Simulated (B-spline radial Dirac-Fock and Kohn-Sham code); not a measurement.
**Electron momentum distribution of Pa⁸⁷⁺: Compton profiles**

System: Pa⁸⁷⁺, configuration [He] 2s2.

Calculated with a radial atomic solver, using the impulse approximation on Dirac-Fock orbitals of the configuration average with a finite nucleus. pz is in atomic units of momentum; subshell profiles are per electron, for a selection of subshells; open shells are spread over both j values by their weights.

```
 pz   J total  J 1s1/2   J 2s1/2
  0   0.06665  0.00751    0.0258
  1   0.06650  0.00751    0.0257
1.2   0.06643  0.00751    0.0257
1.4   0.06636  0.00751    0.0257
1.6   0.06627  0.00751    0.0256
1.8   0.06617  0.00751    0.0256
  2   0.06606  0.00750    0.0255
2.5   0.06573  0.00750    0.0254
  3   0.06533  0.00749    0.0252
  4   0.06432  0.00748    0.0247
  5   0.06307  0.00746    0.0241
  7   0.05987  0.00741    0.0225
 10   0.05378  0.00731    0.0196
 15   0.04214  0.00707    0.0140
 20   0.03133  0.00675   0.00892
 30   0.01749  0.00594   0.00281
 40   0.01198  0.00503  0.000961
 60  0.008004  0.00333  0.000673
100  0.003301  0.00130  0.000352
```

J(0) = 0.06665. The 2s1/2 subshell gives the largest part, 77 %.

Mean momentum ⟨p⟩ by subshell (a.u.): 1s1/2 109, 2s1/2 40.7.
